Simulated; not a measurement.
Results at the PBE0-D4/def2-TZVP geometry: HOMO energy (PBE/def2-TZVPP) -6.39 eV; LUMO energy (ωB97M-V/def2-TZVPP) 1.02 eV; LUMO energy (PBE/def2-TZVPP) -1.76 eV.

Each molecule was computed in one conformer, which needn't be the lowest.

Task: Which molecule gave them?
A. `C=[CH][Al]([CH3])[OH]`
B. `CO[CH]1[CH2][AlH]1`
C. `C=CC[O][AlH2]`
D. `C/C(I)=C\F`

Result: A. The others give `C/C(I)=C\F`: -5.77, 1.11, -1.80; `C=CC[O][AlH2]`: -6.52, 0.60, -1.75; `CO[CH]1[CH2][AlH]1`: -4.46, 0.15, -2.19.

Wall-clock times of runs on species here: PBE0-D4/def2-TZVP vibrational analysis (2 runs), 2.3 to 3.5 min each. They ran on 4 threads of AMD EPYC 7B13 or Arm Neoverse N1. Shared hosts; development build.
